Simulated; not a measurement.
Reactions of CH6BFGeSi, SMILES `[F][Ge]1([SiH3])[BH][CH2]1`.

Computed with an electronic-structure code on PBE0-D4/def2-TZVP structures; ΔE is electronic, products minus reactants. CCSD(T)/CBS adds triple-zeta CCSD(T) − MP2 to the extrapolated MP2 energy (def2 sets, frozen cores). This one scheme is used for every species. Functionals use def2-TZVPP. For Ge outer-core shells are correlated without core-valence functions, which leaves a few kJ/mol of doubt a bond. Scalar relativity is left out up to krypton. One conformer a species, not always the lowest. Close contacts that the SMILES don't draw, and that count in the energies: S···Al 2.54 Å in `[AlH2][O]CS`; S···Al 2.50 Å in `[AlH2][O]CS[SiH3]`.

```json
{"reaction": "`[F][Ge]1([SiH3])[BH][CH2]1` + `[AlH2][O]CS` → `[AlH2][O]CS[SiH3]` + `[F][GeH]1[BH][CH2]1`", "PBE0-D4 (kJ/mol)": "-27", "r2SCAN-D4 (kJ/mol)": "-29", "CCSD/CBS(def2) (kJ/mol)": "-31", "CCSD(T)/CBS(def2) (kJ/mol)": "-31"}
{"reaction": "`[F][Ge]1([SiH3])[BH][CH2]1` + `CC(C)S` → `CC(C)S[SiH3]` + `[F][GeH]1[BH][CH2]1`", "PBE0-D4 (kJ/mol)": "-26", "r2SCAN-D4 (kJ/mol)": "-29", "CCSD/CBS(def2) (kJ/mol)": "-30", "CCSD(T)/CBS(def2) (kJ/mol)": "-30"}
{"reaction": "`[F][Ge]1([SiH3])[BH][CH2]1` + `CO[SiH](O)F` → `CO[SiH](F)O[SiH3]` + `[F][GeH]1[BH][CH2]1`", "PBE0-D4 (kJ/mol)": "-64", "r2SCAN-D4 (kJ/mol)": "-72", "CCSD/CBS(def2) (kJ/mol)": "-83", "CCSD(T)/CBS(def2) (kJ/mol)": "-78"}
{"reaction": "`[F][Ge]1([SiH3])[BH][CH2]1` + `N=C([SiH3])S` → `N=C([SiH3])S[SiH3]` + `[F][GeH]1[BH][CH2]1`", "PBE0-D4 (kJ/mol)": "-20", "r2SCAN-D4 (kJ/mol)": "-22", "CCSD/CBS(def2) (kJ/mol)": "-23", "CCSD(T)/CBS(def2) (kJ/mol)": "-23"}
{"reaction": "`[F][Ge]1([SiH3])[BH][CH2]1` + `OCCO` → `OCCO[SiH3]` + `[F][GeH]1[BH][CH2]1`", "PBE0-D4 (kJ/mol)": "-48", "r2SCAN-D4 (kJ/mol)": "-58", "CCSD/CBS(def2) (kJ/mol)": "-66", "CCSD(T)/CBS(def2) (kJ/mol)": "-62"}
{"reaction": "`[F][Ge]1([SiH3])[BH][CH2]1` + `NCCS` → `[F][GeH]1[BH][CH2]1` + `NCC([SiH3])S`", "PBE0-D4 (kJ/mol)": "35", "r2SCAN-D4 (kJ/mol)": "34", "CCSD/CBS(def2) (kJ/mol)": "30", "CCSD(T)/CBS(def2) (kJ/mol)": "30"}
{"reaction": "`[F][Ge]1([SiH3])[BH][CH2]1` + `OBF` → `FBO[SiH3]` + `[F][GeH]1[BH][CH2]1`", "PBE0-D4 (kJ/mol)": "-44", "r2SCAN-D4 (kJ/mol)": "-53", "CCSD/CBS(def2) (kJ/mol)": "-63", "CCSD(T)/CBS(def2) (kJ/mol)": "-58"}
```

Largest T1 diagnostic: 0.014, for `N=C([SiH3])S[SiH3]`.

Wall-clock times of runs on species here (5 to 15 atoms): PBE0-D4/def2-TZVPP single point (16 runs), 1.6 to 8 s each on 2 to 4 threads, plus one NVIDIA H100 GPU for 2 of the runs; r2SCAN-D4/def2-TZVPP single point (16 runs), 2.6 to 8 s each on 2 to 4 threads, plus one NVIDIA H100 GPU for 2 of the runs; CCSD(T)/def2-TZVPP single point (16 runs), 4.7 s to 7.1 min each on 2 to 4 threads, plus one NVIDIA H100 GPU for 4 of the runs; PBE0-D4/def2-TZVP vibrational analysis (10 runs), 33 s to 4.2 min each on 2 to 4 threads. They ran on various AMD EPYC, Arm Neoverse and Intel Xeon processors (where recorded). Some hosts and some GPUs were shared, so the times are rough. The program was a development build.
